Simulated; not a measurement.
The copper ion Cu4+, 25 electrons, occupied as [Ar] 3d7 (the NIST ground configuration).

All-electron calculation, non-relativistic Kohn-Sham, r2SCAN, spin-polarised, spherical densities, point nucleus; open shells are filled with parallel spins first; meta-GGA in the generalised Kohn-Sham scheme. Program: a radial shooting solver on a logarithmic mesh with Libxc functionals.

Energy parts (eV):
total: -44515.184
kinetic: 44486.440
electron-nucleus: -104810.152
Hartree: 17581.749
exchange-correlation: -1773.221

Orbitals (lengths in bohr, moments of r in powers of bohr; <r^-3> diverges for s and p1/2):
| orbital | occ. | eigenvalue (eV) | <r^4> | <r^-3> | <r> |
|---|---|---|---|---|---|
| 1s down | 1 | -8844.660 | 0.00003595 | - | 0.05292 |
| 1s up | 1 | -8844.649 | 0.00003595 | - | 0.05292 |
| 2s up | 1 | -1124.098 | 0.007805 | - | 0.2385 |
| 2s down | 1 | -1121.255 | 0.007746 | - | 0.2381 |
| 2p up | 3 | -992.3413 | 0.005668 | 672.8 | 0.2080 |
| 2p down | 3 | -990.2351 | 0.005614 | 675.0 | 0.2076 |
| 3s up | 1 | -186.3682 | 0.5233 | - | 0.7062 |
| 3s down | 1 | -181.3092 | 0.5354 | - | 0.7097 |
| 3p up | 3 | -144.4344 | 0.6493 | 90.06 | 0.7273 |
| 3p down | 3 | -139.3586 | 0.6724 | 88.25 | 0.7325 |
| 3d up | 5 | -73.7681 | 1.295 | 9.994 | 0.7924 |
| 3d down | 2 | -68.6850 | 1.469 | 9.688 | 0.8110 |

The highest occupied level is 3d down at -68.685 eV. The electron density at the nucleus is 1.663e+04 e/bohr^3. Summed over all electrons, <r^2> = 10.89 bohr^2, which gives a Langevin (diamagnetic) susceptibility term of -8.62 x 10^-6 cm^3/mol. The spin density at the nucleus is -0.545 e/bohr^3 (1s 0.011, 2s -2.392, 3s 1.836), a Fermi contact field of -28.6 T. Spin moment in Bohr magnetons: 3.

The calculation behind this took 0.09 s on one thread (processor not recorded).
